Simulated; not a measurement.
Nd V, 56 electrons, occupied as [Xe] 6p2 (not the ground configuration). Method: scalar-relativistic Kohn-Sham, B86b exchange with PBE correlation, spin-polarised, spherical densities, finite nucleus; open shells are filled with parallel spins first (spin-orbit coupling, left out, can overturn this in heavy ions); Fermi nuclear charge, rms radius 4.9123 fm; computed with a radial shooting solver on a logarithmic mesh with Libxc functionals.

Normalised radial functions P(r) = r R(r), r in bohr:

r	5s up	5p down
0.0009754	0.0411	0.0009
0.001311	0.0524	0.0015
0.001763	0.0664	0.0024
0.002371	0.0831	0.0041
0.003187	0.1026	0.0068
0.004285	0.1240	0.0112
0.005761	0.1455	0.0185
0.007746	0.1635	0.0302
0.01041	0.1719	0.0485
0.01411	0.1616	0.0766
0.01898	0.1220	0.1151
0.02551	0.0448	0.1638
0.0343	-0.0683	0.2150
0.04611	-0.1929	0.2493
0.062	-0.2721	0.2330
0.08336	-0.2286	0.1292
0.1121	-0.0209	-0.0684
0.1507	0.2677	-0.2856
0.2042	0.3992	-0.3560
0.2745	0.1447	-0.1286
0.3691	-0.3587	0.2996
0.4963	-0.5842	0.5418
0.6672	-0.1423	0.2483
0.8971	0.6401	-0.4309
1.206	1.0471	-0.9348
1.622	0.8203	-0.8922
2.18	0.3598	-0.4885
2.955	0.0831	-0.1487
3.972	0.0093	-0.0232
5.341	0.0004	-0.0015
7.181	0.0000	0.0000
9.654	0.0000	0.0000

5s up: eigenvalue -99.251 eV, 4 radial nodes at r = 0.0290, 0.115, 0.300, 0.705 bohr, <r> = 1.33 bohr, 90 % of the charge inside 1.88 bohr. 5p down: eigenvalue -76.462 eV, 3 radial nodes at r = 0.102, 0.302, 0.749 bohr, <r> = 1.48 bohr, 90 % of the charge inside 2.10 bohr.

The calculation behind this took 0.25 s on one thread of Intel Xeon Platinum 8488C. The host was shared with other jobs, which can slow a run.
